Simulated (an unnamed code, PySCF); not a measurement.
This PySCF input computes a CAM-B3LYP/def2-TZVPD energy:

```python
from pyscf import gto, scf, dft

mol = gto.M(
    atom='''
    C    -1.98934015    0.02581278    0.22437496
    C    -0.78324997    0.42045104   -0.53685828
    C     0.51000386   -0.08312803    0.05906458
    O     0.62534061   -0.74636294    1.05441797
    O     1.57293551    0.31084764   -0.68218178
    H    -1.89823571   -0.56949993    1.11944023
    H    -2.96565995    0.33516932   -0.11760314
    H    -0.81917032    0.06992487   -1.57791148
    H    -0.69374103    1.51175390   -0.63171011
    H     2.36611558   -0.04204055   -0.24959265
    ''',
    basis='def2-tzvpd',
    charge=0,
    spin=1,
    verbose=4,
)

mf = dft.UKS(mol, xc='camb3lyp').density_fit(auxbasis='def2-universal-jkfit')
mf.grids.level = 3
mf.conv_tol = 1e-9
mf.max_cycle = 100
mf.max_memory = 1500
mf.kernel()
if not mf.converged:
    mf = mf.newton()
    mf.kernel(mf.make_rdm1())
for _ in range(2):
    mo, _, stable, _ = mf.stability(return_status=True)
    if stable:
        break
    mf.kernel(mf.make_rdm1(mo, mf.mo_occ))
mf.analyze()
```

### Question
Write an input for the same energy in the unnamed code and say what it gives.

### Answer

Unnamed-code input:
```yaml
crystal:
  periodic: [false, false, false]
  atoms:
    - {symbol: C, position_ang: [-1.98934015, 0.02581278, 0.22437496]}
    - {symbol: C, position_ang: [-0.78324997, 0.42045104, -0.53685828]}
    - {symbol: C, position_ang: [0.51000386, -0.08312803, 0.05906458]}
    - {symbol: O, position_ang: [0.62534061, -0.74636294, 1.05441797]}
    - {symbol: O, position_ang: [1.57293551, 0.31084764, -0.68218178]}
    - {symbol: H, position_ang: [-1.89823571, -0.56949993, 1.11944023]}
    - {symbol: H, position_ang: [-2.96565995, 0.33516932, -0.11760314]}
    - {symbol: H, position_ang: [-0.81917032, 0.06992487, -1.57791148]}
    - {symbol: H, position_ang: [-0.69374103, 1.51175390, -0.63171011]}
    - {symbol: H, position_ang: [2.36611558, -0.04204055, -0.24959265]}
basis:
  gaussian:
    orbitals: def2-TZVPD
hamiltonian:
  xc: {name: CAM-B3LYP}
magnetization: {spin_polarized: true, initial_magnetization: 1}
output: {forces: true}
```
It gives -267.73078 Eh, and PySCF -267.73086 Eh, a difference of 0.08 mEh, from the treatment of integrals and grids.

It need not be the lowest isomer of its formula.
